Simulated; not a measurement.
Reactions of CH6B2S, SMILES `BCBS`.

Program: an electronic-structure code. Geometries: PBE0-D4/def2-TZVP. ΔE: electronic, gas phase. CCSD(T)/CBS adds triple-zeta CCSD(T) − MP2 to the extrapolated MP2 energy (def2 sets, frozen cores). This one scheme is used for every species. Each species was taken in one conformer, which may not be the lowest.

Task: Order these by ΔE at CCSD(T)/CBS, lowest first. (An estimate is asked.)
A. `BCBS` + `O[SiH2][SiH2][SiH2]F` → `BCB[SiH2]F` + `O[SiH2][SiH2]S`
B. `BCBS` + `OB[SiH2][AlH2]` → `BOB[SiH2][AlH2]` + `CBS`
C. `BCBS` + `N=C([SiH3])S` → `BSC(=N)[SiH3]` + `CBS`
D. `BCBS` + `F[SiH2]Cl` → `BC[SiH](F)Cl` + `BS`
E. `BCBS` + `C#CC` → `BCBCC#C` + H₂S
F. `BCBS` + `CBOC` → `BCB` + `COB(C)S`
G. `BCBS` + `BO` → `BOCBS` + BH₃
H. `BCBS` + `O[SiH](F)F` → `B[Si](O)(F)F` + `CBS`

Result: B (-97.4 kJ/mol), C (-83.1 kJ/mol), D (-9.0 kJ/mol), F (+26.2 kJ/mol), H (+45.1 kJ/mol), A (+60.5 kJ/mol), E (+91.8 kJ/mol), G (+117.1 kJ/mol).

Largest T1 diagnostic: 0.017, for `BOB[SiH2][AlH2]`.

Wall times of runs on species here: PBE0-D4/def2-TZVP vibrational analysis (20 runs), 2.9 s to 5.5 min each. They ran on 2 to 4 threads of various AMD EPYC, Arm Neoverse and Intel Xeon processors (where recorded). Some shared hosts; development build.
